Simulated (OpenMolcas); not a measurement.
# Pa4+: ligand-field states by method

Pa4+ with 6 ligands (fluoride, chloride on the axis) in tetragonal octahedral coordination (D4h) at 2.21 Å, the axial distance 2.661 Å. A charge of +0.333 e stands 3.2 Å behind each ligand. Ligand basis ANO-RCC-VDZP.
```
Pa    0.0000    0.0000    0.0000
F     2.2100    0.0000    0.0000
F     0.0000    2.2100    0.0000
F    -2.2100    0.0000    0.0000
F     0.0000   -2.2100    0.0000
Cl    0.0000    0.0000    2.6608
Cl    0.0000    0.0000   -2.6608
```

```yaml
Program: OpenMolcas
Basis: ANO-RCC-VDZP [8s7p5d3f1g]
Scalar_Hamiltonian: DKH2, point nucleus
Active_space: 1 electron in 7 orbitals (5f)
State_averaging: 2S+1 = 2 odd, 7 roots
Spin-orbit_coupling: RASSI with atomic mean-field integrals over the reference wave functions
```

I. CASSCF
II. SS-CASPT2, IPEA 0.25 Eh, imaginary shift 0.1 Eh (closed shells correlated: 6s 6p and the ligand valence shells)

Spin-free states (labels of D4, the rotations of D4h) in cm-1, each column counted from its own energy of the first state listed:

| State | Degeneracy | I | II |
| --- | --- | --- | --- |
| 2B1 | 1 | 0 | 0 |
| 2E | 2 | 1635 | 1420 |
| 2B2 | 1 | 2649 | 2910 |
| 2A2 | 1 | 3816 | 4060 |
| 2E | 2 | 6968 | 7230 |

From I to II, I's first state of the same spin (2E) moves from 1635 to 1420 cm-1, by about -210 cm-1.

With spin-orbit coupling the lowest J multiplet is 3796 (I), 3996 (II) cm-1 wide, a factor of 1.05 from I to II.

χT at 300 K: I 0.21, II 0.21 cm3 K/mol.

Over all roots computed the reference weight is 0.69 to 0.70 in II; a low but even weight reflects the number of correlated electrons. Splittings of an f shell from a small cluster at a set distance can be off by tens of per cent, mostly too small (holds for II). No measured value stands beside these numbers; the geometry was imposed, not optimised, and the real ion may take another.

Of two timed runs behind this (inputs of 7 atoms), the shorter needed 21 s of wall time and the longer 34 s, on one thread of Arm Neoverse V1. Launch command: `OMP_NUM_THREADS=1 MOLCAS_MEM=2457 MOLCAS_PROJECT=a pymolcas a.inp > a.log`. The hosts were shared with other jobs, which can slow a run.
